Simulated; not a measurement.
Th LXXII, 19 electrons, occupied as [Ar] 3d1. Calculated with a radial shooting solver on a logarithmic mesh with Libxc functionals: Dirac Kohn-Sham, PBE, spin-unpolarised, spherical densities, finite nucleus; open shells fill j = l - 1/2 first; Fermi nuclear charge, rms radius 5.7848 fm.

Radial electron density D(r) = 4 pi r^2 rho(r):

| r (bohr) | D(r) (e/bohr) |
|---|---|
| 0.0006167 | 10.39 |
| 0.0006898 | 12.17 |
| 0.0007654 | 14.08 |
| 0.0008561 | 16.43 |
| 0.0009499 | 18.93 |
| 0.001063 | 21.99 |
| 0.001179 | 25.22 |
| 0.001319 | 29.15 |
| 0.001463 | 33.25 |
| 0.001637 | 38.18 |
| 0.001816 | 43.26 |
| 0.002031 | 49.30 |
| 0.002254 | 55.42 |
| 0.002501 | 62.03 |
| 0.002797 | 69.64 |
| 0.003104 | 77.11 |
| 0.003472 | 85.46 |
| 0.003852 | 93.39 |
| 0.004309 | 101.9 |
| 0.004781 | 109.6 |
| 0.005348 | 117.3 |
| 0.005934 | 123.8 |
| 0.006637 | 129.6 |
| 0.007364 | 133.7 |
| 0.008237 | 136.4 |
| 0.00914 | 137.3 |
| 0.01014 | 136.6 |
| 0.01134 | 134.2 |
| 0.01259 | 130.9 |
| 0.01408 | 126.7 |
| 0.01562 | 123.0 |
| 0.01747 | 120.2 |
| 0.01939 | 119.6 |
| 0.02169 | 121.6 |
| 0.02406 | 126.4 |
| 0.02691 | 134.1 |
| 0.02986 | 142.8 |
| 0.03314 | 151.3 |
| 0.03706 | 158.0 |
| 0.04113 | 159.9 |
| 0.046 | 155.4 |
| 0.05104 | 144.8 |
| 0.05709 | 127.7 |
| 0.06335 | 109.1 |
| 0.07085 | 90.22 |
| 0.07862 | 77.18 |
| 0.08794 | 70.34 |
| 0.09758 | 70.53 |
| 0.1091 | 74.96 |
| 0.1211 | 78.89 |
| 0.1344 | 78.84 |
| 0.1503 | 72.02 |
| 0.1668 | 59.86 |
| 0.1865 | 43.43 |
| 0.207 | 28.51 |
| 0.2315 | 15.70 |
| 0.2569 | 7.810 |
| 0.2873 | 3.106 |
| 0.3188 | 1.110 |
| 0.3566 | 0.2984 |
| 0.3957 | 0.07142 |
| 0.4426 | 0.01193 |
| 0.4911 | 0.001751 |

D(r) has 3 maxima, at r = 0.00921, 0.0405, 0.128 bohr, and minima at 0.0189, 0.0923 bohr, inside which lie 2.08, 10.69 electrons.

The run behind this took 0.06 s of wall time on one thread (processor not recorded).
